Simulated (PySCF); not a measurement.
# At⁴⁸⁺: ionisation energy

At⁴⁸⁺ [Kr] 4d1 [4d3/2^1, M_J = 3/2] → At⁴⁹⁺ [Kr], as a difference of total energies. Calculation: PySCF 2.14, in an uncontracted even-tempered set (16 s from 6.8 bohr⁻², ratio 2.8; 14 p from 8.9 bohr⁻², ratio 2.8; 9 d from 8.9 bohr⁻², ratio 2.8; 3 f from 32 bohr⁻², ratio 3); the two-component X2C-1e Hamiltonian. Correlated levels: [Ar] 3d10 frozen; the 96 highest virtual spinors dropped. "Screened" scales the spin-orbit matrix elements by Boettger's factors to mimic the two-electron term; Breit and QED terms are absent.

```tsv
method	ionisation energy (eV)
GHF (spin-free)	2553.4
GMP2 (spin-free)	2553.2
GHF (screened spin-orbit)	2577.6
GMP2 (screened spin-orbit)	2577.5
```

Breit and QED terms and the two-electron picture change are absent.

The spin-free rows lack the spin-orbit shift.

For comparison: 2576 ± 4 eV (theoretical estimate listed by NIST; NIST Atomic Spectra Database, ionization energies).
